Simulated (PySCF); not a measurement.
Order these species by their calculated properties.

Each SMILES stands for a single optimised conformer of the isolated species, non-relativistic unless stated. Electronic properties by PySCF.

The conformers computed, where there is a choice (atom-mapped SMILES and torsion angles):
- `[CH:1]#[C:2]/[C:3]([F:4])=[C:5](/[C:6]#[N:7])[CH2:8][Cl:9]`: C3–C5–C8–Cl9 85°
- `[O:1]=[S:2](=[O:3])([Cl:4])[CH:5]1[CH2:6][CH2:7][CH2:8]1`: O1–S2–C5–C6 42°
- `[CH3:1][CH2:2][S:3](=[O:4])(=[O:5])[O:6][CH3:7]`: C1–C2–S3–O4 177°, C2–S3–O6–C7 86°
- `[CH2:1]=[CH:2][Si@@H:3]1[CH:4]=[CH:5][C:6]([F:7])=[CH:8]1`: C1–C2–Si3–C4 93°
- `[CH3:1][NH2+:2][CH2:3][O:4][CH3:5]`: C1–N2–C3–O4 180°, N2–C3–O4–C5 180°
- `[CH:1]#[C:2]/[CH:3]=[C:4]([F:5])/[CH:6]=[CH:7]\[SiH3:8]`: C3–C4–C6–C7 180°
- `[CH3:1][CH2:2][C:3]1([C:4](=[O:5])[Cl:6])[CH2:7][CH2:8]1`: C1–C2–C3–C4 71°, C2–C3–C4–O5 5°
- `[CH3:1][CH2:2]/[CH:3]=[C:4](\[CH3:5])[C:6](=[O:7])[Cl:8]`: C1–C2–C3–C4 -131°, C3–C4–C6–O7 180°
- `[CH3:1][O:2][C:3](=[O:4])[Si@H:5]([F:6])[SiH2:7][CH3:8]`: C1–O2–C3–O4 1°, O2–C3–Si5–F6 -7°, C3–Si5–Si7–C8 -59°
- `[Cl:1][CH2:2][CH2:3][Cl:4]`: Cl1–C2–C3–Cl4 180°

The conformers of `C#CC1=C[C@@H](F)[SiH2]C1` aren't listed.

(1) Rank by static isotropic polarisability, lowest first (CAM-B3LYP/def2-SVPD at GFN2-xTB geometries).
A. `CCS(=O)(=O)OC`
B. `C1C(S(Cl)(=O)=O)CC1`
C. `C#CC1=C[C@@H](F)[SiH2]C1`
D. `C#C/C(F)=C(/C#N)CCl`
E. `CC(Cl)Cl`
F. `FC=C1C=C[SiH2]C=C1`

(2) Give the two extremes of that set as polarisability volumes in Å³.

(3) Rank by HOMO–LUMO gap, lowest first (CAM-B3LYP/def2-SVPD at GFN2-xTB geometries).
A. `C=C[Si@@H]1C=CC(F)=C1`
B. `FC=C1C=C[SiH2]C=C1`
C. `CC(Cl)Cl`
D. `COS(=O)(=O)CC`
E. `C#C/C=C(F)/C=C\[SiH3]`
F. `O=S(=O)(Cl)C1CCC1`
G. `COC[NH2+]C`

(4) Give the two extremes of that set in kcal/mol.

(5) Rank by electronic spatial extent ⟨r²⟩ about the centre of nuclear charge, lowest first (CAM-B3LYP/def2-SVPD at GFN2-xTB geometries).
A. `CCS(=O)(=O)OC`
B. `F[C@]1(C#C[SiH3])C=CC1`
C. `CC/C=C(\C)C(=O)Cl`
D. `C#C/C(F)=C(/C#N)CCl`
E. `CCC1(C(=O)Cl)CC1`
F. `FC=C1C=C[SiH2]C=C1`

(6) By how much do the two ends of that ranking differ?

(7) Rank by HOMO energy, lowest first (CAM-B3LYP/def2-SVPD at GFN2-xTB geometries).
A. `F[C@]1(C#C[SiH3])C=CC1`
B. `O=S(=O)(Cl)C1CCC1`
C. `ClC(C1(CC)CC1)=O`
D. `F[C@H]1[SiH2]CC(=C1)C#C`
E. `C1(=C[Si@@H](C=C1)C=C)F`
F. `COC(=O)[Si@H](F)[SiH2]C`
G. `CC(Cl)Cl`

(8) By how much do the two ends of that ranking differ?

(9) Rank by smallest rotational constant, lowest first (GFN2-xTB).
A. `C#C/C(F)=C(/C#N)CCl`
B. `C(CCl)Cl`
C. `C1=C(F)C=C[Si@H]1C=C`
D. `COC(=O)[Si@H](F)[SiH2]C`
E. `O=S(C1CCC1)(Cl)=O`

(10) Give the two extremes of that set in cm⁻¹.

(11) Rank by lowest singlet excitation, lowest first (TDDFT CAM-B3LYP/def2-SVPD at GFN2-xTB geometries).
A. `CC(Cl)Cl`
B. `C[NH2+]COC`
C. `C1C=C[C@]1(F)C#C[SiH3]`
D. `C#CC1=C[C@@H](F)[SiH2]C1`
E. `[SiH2](C)[Si@@H](F)C(=O)OC`
F. `CC/C=C(\C)C(=O)Cl`

(12) Give the two extremes of that set as wavelengths.

Answers

(1) E (54.1 au), A (66.4 au), B (83.7 au), D (92.9 au), C (95.3 au), F (100.1 au).

(2) `CC(Cl)Cl`: 8.02 Å³; `FC=C1C=C[SiH2]C=C1`: 14.84 Å³.

(3) E (6.92 eV), B (7.41 eV), A (7.61 eV), F (10.07 eV), G (10.32 eV), C (10.97 eV), D (11.32 eV).

(4) `C#C/C=C(F)/C=C\[SiH3]`: 160 kcal/mol; `CCS(=O)(=O)OC`: 261 kcal/mol.

(5) A (841 bohr²), E (1172 bohr²), F (1262 bohr²), D (1434 bohr²), C (1490 bohr²), B (1608 bohr²).

(6) By 767 bohr², between `F[C@]1(C#C[SiH3])C=CC1` and `CCS(=O)(=O)OC`.

(7) B (-10.47 eV), G (-10.07 eV), C (-9.76 eV), F (-9.24 eV), A (-9.06 eV), D (-8.41 eV), E (-8.10 eV).

(8) By 2.37 eV, between `C=C[Si@@H]1C=CC(F)=C1` and `O=S(=O)(Cl)C1CCC1`.

(9) D (0.660 GHz), A (0.739 GHz), C (0.989 GHz), E (1.053 GHz), B (1.467 GHz).

(10) `COC(=O)[Si@H](F)[SiH2]C`: 0.0220 cm⁻¹; `ClCCCl`: 0.0489 cm⁻¹.

(11) F (4.64 eV), E (5.11 eV), D (5.48 eV), C (5.63 eV), A (7.09 eV), B (7.29 eV).

(12) `CC/C=C(\C)C(=O)Cl`: 267 nm; `C[NH2+]COC`: 170 nm.

Cost: 14 timed runs behind this (inputs of 8 to 17 atoms) needed 8.2 s to 2.3 min of wall time each (median 64 s), on one thread of Arm Neoverse N1 or Arm Neoverse V1 (where recorded). Some hosts were shared, so the times are rough.
